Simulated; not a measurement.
Species: Lr2+. Configuration: [Hg] 5f14 6p5 7s1 7p1 (not the ground configuration). Method: Dirac Kohn-Sham, BLYP, spin-unpolarised, spherical densities, finite nucleus; open shells are shared between the two j in proportion to 2j + 1; Fermi nuclear charge, rms radius 5.95 fm (estimated from 0.836 A^(1/3) + 0.57 fm); computed with a radial shooting solver on a logarithmic mesh with Libxc functionals.

X-ray form factor f0, the Fourier transform of the density (f0(0) = 101):

sin(theta)/lambda (1/angstrom)  f0 (electrons)
0.05                                    99.802
0.1                                     96.721
0.15                                    92.670
0.2                                     88.210
0.25                                    83.580
0.3                                     78.939
0.4                                     70.185
0.5                                     62.679
0.6                                     56.501
0.8                                     47.210
1                                       40.556
1.25                                    34.313
1.5                                     29.306
2                                       21.530

The calculation behind this took 0.28 s of wall time on one thread (processor not recorded).
